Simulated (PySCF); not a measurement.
C4H8BN, SMILES CC1=CCB1N. Heavy atoms are numbered as in [CH3:1][C:2]1=[CH:3][CH2:4][B:5]1[NH2:6]. Hydrogens are named by the atom that carries them.

The structure is a stationary point at B3LYP-D3(BJ)/def2-SVP. This is a generated structure with no PubChem entry under its InChIKey; it may be hypothetical. One conformer was computed; it need not be the lowest.

These are M06-2X/def2-TZVP run with PySCF values and carry that method's errors.

ESP charges are fitted to the potential on shells at 1.4 to 2.0 van der Waals radii. Atomic charges (e), one atom of each kind:

| atom | meta-Löwdin | ESP fit | Löwdin | Mulliken |
|---|---|---|---|---|
| C1 (CH3) | -0.33 | -0.70 | -0.28 | -0.49 |
| C2 | -0.10 | 0.05 | -0.09 | -0.05 |
| C3 (CH) | -0.07 | -0.13 | -0.05 | -0.10 |
| C4 (CH2) | -0.34 | -0.46 | -0.18 | -0.44 |
| B5 | 0.18 | 0.56 | -0.61 | 0.28 |
| N6 (NH2) | -0.46 | -1.15 | 0.05 | -0.52 |
| H on C1 | 0.12 | 0.19 | 0.13 | 0.15 |
| H on C3 | 0.10 | 0.13 | 0.12 | 0.13 |
| H on C4 | 0.10 | 0.12 | 0.14 | 0.12 |
| H on N6 | 0.24 | 0.44 | 0.19 | 0.25 |

**Question.** Give the Mayer and Wiberg (Löwdin basis) orders of the bonds. (An estimate is asked for; the answer gives what the named calculation found.)

**Answer.** 
| bond | Mayer | Wiberg |
|---|---|---|
| C1–C2 | 0.87 | 1.27 |
| C2–C3 | 1.80 | 1.77 |
| C3–C4 | 0.95 | 1.15 |
| C2–B5 | 1.11 | 1.10 |
| C4–B5 | 0.92 | 1.11 |
| B5–N6 | 1.38 | 1.87 |
